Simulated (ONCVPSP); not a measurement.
# Building the ONCV potential for Mn (PBEsol, scalar-relativistic).

- Element: Mn
- Generator: ONCVPSP 4.0.1
- Type: optimised norm-conserving Vanderbilt (ONCV)
- Functional: PBEsol
- Relativity: scalar-relativistic
- Frozen core: [Ne] 3s2
- Valence charge: 13
- Reference configuration: 3p6 3d5 (charge +2)
- Partial waves: s scattering state at 0.11 Ha: rc 1.35 bohr, ncon 5, nbas 8, qcut 3.9 1/bohr, 3 projectors, debl 3.1 Ha; 3p: rc 1.40 bohr, ncon 3, nbas 7, qcut 8.7 1/bohr, 2 projectors, debl 2.9 Ha; 3d: rc 1.70 bohr, ncon 5, nbas 10, qcut 8.9 1/bohr, 3 projectors, debl 1.4 Ha
- Local potential: polynomial inside 0.90 bohr (lpopt 5, dvloc0 4 Ha)
- Core correction: polynomial model core, fcfact 0.35

**Question.** Is a potential produced?

**Answer.** No. ONCVPSP 4.0.1 stopped with "optimize: ERROR ps0norm > uunorm, code will stop": the continuity conditions at rc already need more norm inside rc than the all-electron wave has, so norm conservation cannot be met. It happened in the s channel.

The ONCVPSP run behind this lasted 0.36 s of wall time on one thread (processor not recorded).
